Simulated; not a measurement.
A set of 12 reactions (substitution), with CCSD(T)/CBS values in kJ/mol:

```
                                                                                        reaction     ΔE
                                                                 `O=CCBr` + HCl → `O=CCCl` + HBr   11.5
                                          `C=NC[TeH]` + `[OH][GeH3]` → `[GeH3][O]C[TeH]` + `C=N`   43.6
                                                            `BCC1CO1` + CH₃OH → `COC1CO1` + `BC`    7.9
                                     `C[Si@H]1S[C@H]1F` + `FB(S)Cl` → `CSB(F)Cl` + `FC1[SiH2]S1`   58.8
                                      `C=C(Cl)OC` + `[OH][Cd][SH]` → `C[S][Cd][OH]` + `C=C(O)Cl`  -16.7
                                          `C#C[CH](F)[SnH3]` + `NCN` → `C#CNCN` + `F[CH2][SnH3]`   31.9
                                `C/C=C(\C)CC` + `C1[SiH2][AsH]1` → `C[As]1C[SiH2]1` + `C/C=C/CC`   -4.9
                                                       `FCC1CO1` + `N=CO` → `O/C=N/CF` + `C1CO1`   16.5
`C[CH2][Al]([F])[F]` + `[NH]=[Nb]([F])([F])[F]` → `C[N]=[Nb]([F])([F])[F]` + `[CH3][Al]([F])[F]`  -12.6
                                            `C[CH](C)[Mg][F]` + `C=N` → `C=NC` + `C[CH2][Mg][F]`    4.0
                                               `CC(C)c1cccc(O)c1` + NH₃ → `Nc1cccc(O)c1` + `CCC`   22.7
                                        `C[C](=N)[InH][Cl]` + `OBS` → `CC(=N)SBO` + `[Cl][InH2]`   14.1
```

Gas-phase electronic energies from the program, PBE0-D4/def2-TZVP geometries. CCSD(T)/CBS adds triple-zeta CCSD(T) − MP2 to the extrapolated MP2 energy (def2 sets, frozen cores). This one scheme is used for every species. Double bonds are as drawn, so ΔE can hold a change between cis and trans. DFT in def2-TZVPP. Elements past krypton have def2 core potentials. For As, Br, Cd, Ge, In, Mg, Nb, Sn, Te outer-core shells are correlated without core-valence functions, which leaves a few kJ/mol of doubt a bond. Scalar relativity is left out up to krypton. Each species was taken in one conformer, which may not be the lowest.

Question: Give the mean, mean absolute and largest difference (level minus CCSD(T)/CBS, kJ/mol) for: PBE-D4, ωB97M-V, B2PLYP, r2SCAN, PBE0, HF/def2-TZVPP, MP2/def2-TZVPP, SCS-MP2/def2-TZVPP, CCSD(T)/def2-TZVPP, HF/def2-QZVPP, SCS-MP2/def2-QZVPP, HF/CBS(def2), MP2/CBS(def2), CCSD/CBS(def2). (An estimate is asked.)

Answer: the program gave:
```tsv
level	mean	mean absolute	largest
PBE-D4	-4.6	5.9	-17.2
ωB97M-V	-2.6	4.0	-9.3
B2PLYP	-4.0	4.3	-14.8
r2SCAN	-5.0	6.1	-20.3
PBE0	-5.4	6.2	-23.0
HF/def2-TZVPP	-6.9	8.7	-26.0
MP2/def2-TZVPP	0.5	3.1	-8.4
SCS-MP2/def2-TZVPP	-1.0	1.8	-6.8
CCSD(T)/def2-TZVPP	-0.2	1.3	-3.8
HF/def2-QZVPP	-7.0	8.8	-25.8
SCS-MP2/def2-QZVPP	-0.9	1.6	-6.6
HF/CBS(def2)	-7.0	8.8	-25.8
MP2/CBS(def2)	0.7	3.4	-8.3
CCSD/CBS(def2)	-0.4	1.0	-3.7
```

The largest T1 diagnostic in the set is 0.021, for `[NH]=[Nb]([F])([F])[F]` (customary mark 0.02).

CCSD(T)/CBS is a level of theory with its own doubt, and the functionals carry their triple-zeta basis error, so these figures describe this set and don't rank the functionals.

Wall-clock times of runs on species here (2 to 22 atoms): PBE-D4/def2-TZVPP single point (47 runs), 0.25 to 10 s each on 2 to 4 threads, plus one NVIDIA H100 GPU for 3 of the runs; B97M-V/def2-TZVPP single point (37 runs), 0.7 to 17 s each on 2 to 4 threads, plus one NVIDIA H100 GPU for 3 of the runs; wB97M-V/def2-TZVPP single point (47 runs), 0.8 to 24 s each on 2 to 4 threads, plus one NVIDIA H100 GPU for 3 of the runs; MP2/def2-QZVPP single point (37 runs), 2.5 to 53 s each on 2 to 4 threads, plus one NVIDIA H100 GPU for 3 of the runs; PBE0-D4/def2-TZVP relaxation (47 runs), 0.65 to 90 s each on 2 to 4 threads, plus one NVIDIA H100 GPU for 3 of the runs; PBE0-D4/def2-TZVP vibrational analysis (34 runs), 1.5 s to 5.6 min each on 2 to 4 threads, plus one NVIDIA H100 GPU for one of the runs. They ran on various AMD EPYC, Arm Neoverse and Intel Xeon processors (where recorded). Some hosts and some GPUs were shared, so the times are rough. The program was a development build.
